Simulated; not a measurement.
The numbers below are computed, except where a source is named.
Lv I, configuration [Rn] 5f14 6d10 7s2 7p4 (a chosen configuration; the ground configuration is not known). Level of theory: scalar-relativistic Kohn-Sham, r2SCAN, spin-polarised, spherical densities, finite nucleus; open shells are filled with parallel spins first (spin-orbit coupling, left out, can overturn this in heavy ions); meta-GGA in the generalised Kohn-Sham scheme; Fermi nuclear charge, rms radius 6.12 fm (estimated from 0.836 A^(1/3) + 0.57 fm) (a radial shooting solver on a logarithmic mesh with Libxc functionals).

Normalised radial functions P(r) = r R(r), r in bohr:

| r | 6d up | 7s down |
|---|---|---|
| 0.002146 | 0.0003 | 0.0912 |
| 0.002955 | 0.0007 | 0.0911 |
| 0.00407 | 0.0015 | 0.0826 |
| 0.005604 | 0.0033 | 0.0620 |
| 0.007718 | 0.0072 | 0.0262 |
| 0.01063 | 0.0154 | -0.0244 |
| 0.01464 | 0.0320 | -0.0810 |
| 0.02016 | 0.0631 | -0.1221 |
| 0.02776 | 0.1149 | -0.1141 |
| 0.03823 | 0.1864 | -0.0310 |
| 0.05264 | 0.2529 | 0.1023 |
| 0.0725 | 0.2503 | 0.1754 |
| 0.09984 | 0.0999 | 0.0608 |
| 0.1375 | -0.1802 | -0.1751 |
| 0.1893 | -0.3558 | -0.1994 |
| 0.2607 | -0.1322 | 0.1315 |
| 0.3591 | 0.3595 | 0.3152 |
| 0.4945 | 0.4789 | -0.0828 |
| 0.681 | -0.0857 | -0.4688 |
| 0.9378 | -0.7824 | -0.1143 |
| 1.291 | -0.9741 | 0.5941 |
| 1.779 | -0.6861 | 0.8616 |
| 2.449 | -0.3172 | 0.6051 |
| 3.373 | -0.0971 | 0.2511 |
| 4.645 | -0.0182 | 0.0617 |
| 6.397 | -0.0017 | 0.0079 |
| 8.809 | -0.0001 | 0.0004 |

6d up: eigenvalue -27.196 eV, 3 radial nodes at r = 0.113, 0.285, 0.657 bohr, <r> = 1.41 bohr, 90 % of the charge inside 2.08 bohr. 7s down: eigenvalue -21.516 eV, 6 radial nodes at r = 0.00920, 0.0414, 0.109, 0.234, 0.472, 0.987 bohr, <r> = 1.94 bohr, 90 % of the charge inside 2.79 bohr.

Run time: the run behind this took 0.36 s on one thread (processor not recorded).
